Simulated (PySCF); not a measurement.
Structure with atom numbers: `[CH3:1][O:2][SiH2:3]/[N:4]=[C:5](/[CH3:6])[CH:7]=[O:8]`. Each H is labelled by its parent atom.

- shieldings: GIAO PBE0/pcSseg-1
- geometry: GFN2-xTB
- run in PySCF
- no solvent model, one computed conformer, non-relativistic, averaged over atoms made equivalent by symmetry, fast rotation or ring inversion

δ = σ(ref) − σ, references computed at the same level: ¹³C and ¹H and ²⁹Si against TMS; H2O for ¹⁷O; ¹⁵N vs NH3.

| atoms | nucleus | count | δ (ppm) |
| --- | --- | --- | --- |
| C6 | ¹³C | 1 | 29.5 |
| H(C7) | ¹H | 1 | 9.26 |
| O8 | ¹⁷O | 1 | 709.8 |
| H(C1) | ¹H | 3 | 4.06 |
| Si3 | ²⁹Si | 1 | ? |
| H(C6) | ¹H | 3 | ? |
| C5 | ¹³C | 1 | 173.6 |
| H(Si3) | ¹H | 2 | 5.00 |
| C1 | ¹³C | 1 | 52.1 |
| C7 | ¹³C | 1 | 187.1 |
| N4 | ¹⁵N | 1 | ? |
| O2 | ¹⁷O | 1 | ? |

**Question.** Estimate the values marked ?.

**Answer.** 
- H(C6): 2.65 ppm, hydrogen on a methyl carbon
- O2: 28.5 ppm, oxygen bonded to C, Si
- Si3: -39.5 ppm, silicon bonded to N, O, 2 H
- N4: 436.6 ppm, imine nitrogen

Shifts are as computed. Against solution values, carbons near 30 ppm lie about +3 ppm off and those near 130 ppm about +5 ppm. Of 1309 compounds with measured shifts, 239 miss one by over three times the rms of a fit or turn the order of signals round; such compounds aren't used in these exercises. Unscaled 17O shifts of doubly bonded oxygen tend to come out too high, by tens of ppm or more. Experimental scales use liquid or dissolved standards, which lie at an offset from isolated NH3 (liquid NH3: subtract about 20 ppm) and H2O (liquid H2O: subtract about 36 ppm). Unscaled 15N shifts of sp2 nitrogen come out 20 to 40 ppm too high even then.

Cost: the PBE0/pcSseg-1 NMR shielding run behind this (17 atoms in its input) needed 73 s of wall time on one thread of Arm Neoverse N1, with a peak memory of 0.84 GiB. The host was shared with other jobs, which can slow a run.
